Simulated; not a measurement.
The same path of BBrF2 + H4Si (9 atoms, charge 0, multiplicity 1) was run 3 times with different band settings. Lost on the way: B1–Br2, H5–Si6. Made: B1–Si6, Br2–H5.

These are results of RKS B3LYP-D4/def2-SVP, not measurements.

Relaxed end points:

```xyz
9
Properties=species:S:1:pos:R:3
B -1.499 -0.797 -1.086
Br -0.901 -0.769 -2.901
F -1.655 -1.933 -0.449
F -1.778 0.327 -0.460
H 1.068 -0.440 -0.044
Si 1.164 0.640 0.983
H 2.540 0.635 1.557
H 0.169 0.381 2.060
H 0.891 1.955 0.339
```

```xyz
9
Properties=species:S:1:pos:R:3
B -1.174 -0.319 0.164
Br 0.599 -0.391 -2.646
F -1.212 -1.644 0.155
F -2.232 0.301 -0.335
H 1.306 -1.462 -2.018
Si 0.385 0.692 0.998
H 1.641 -0.102 0.869
H 0.120 0.900 2.456
H 0.567 2.025 0.357
```

Common settings: spring 5.0 eV/Å²; optimiser quadratic models (default); start path through a guess of the saddle point; force threshold 0.05 eV/Å; end points relaxed.

| run | movable images | climbing image | iteration limit |
| --- | --- | --- | --- |
| 1 | 7 | yes | 56 |
| 2 | 4 | no | 60 |
| 3 | 4 | no | 60 |

(1) What does each run give, and how far can it be trusted?

Results:

(1) Run 1: converged after 32 iterations, highest image 1.892 eV above the first end. Neighbouring images differ by up to 1.4 eV, so the band resolves the path poorly. A vibrational analysis at the climbing image gives one clearly imaginary mode, 767i cm⁻¹: a first-order saddle point.
Run 2: converged after 35 iterations, highest image 0.961 eV above the first end. The profile has 2 maxima (images 2, 4) with wells between them (image 3): this band takes more than one step, which may be the mechanism or a detour left from its start path. No image climbed, so the highest image needn't sit at the top of the path. A band with more images between the same ends climbed to 1.89 eV, so this one has probably stepped over the top.
Run 3: converged after 35 iterations, highest image 0.961 eV above the first end. The profile has 2 maxima (images 2, 4) with wells between them (image 3): this band takes more than one step, which may be the mechanism or a detour left from its start path. No image climbed, so the highest image needn't sit at the top of the path. A band with more images between the same ends climbed to 1.89 eV, so this one has probably stepped over the top.
The orbitals stay closed-shell, which can raise the energy where a bond breaks towards radicals; this wasn't checked here.

Wall-clock times: B3LYP-D4/def2-SVP vibrational analysis, 2 min; B3LYP-D4/def2-SVP relaxation (2 runs, 9 atoms), 95 s to 2.5 min each; B3LYP-D4/def2-SVP path search (3 runs, 9 atoms), 7.9 to 12 min each. They ran on 2 threads of Arm Neoverse V1. Launch command: `dft run input.yaml --threads 2 --pin off --max-ram 3072MiB --backend cpu --events-out ev --progress --plain --runs-dir out`. Each time covers all that its run computed. The hosts were shared, and the program was a development build.
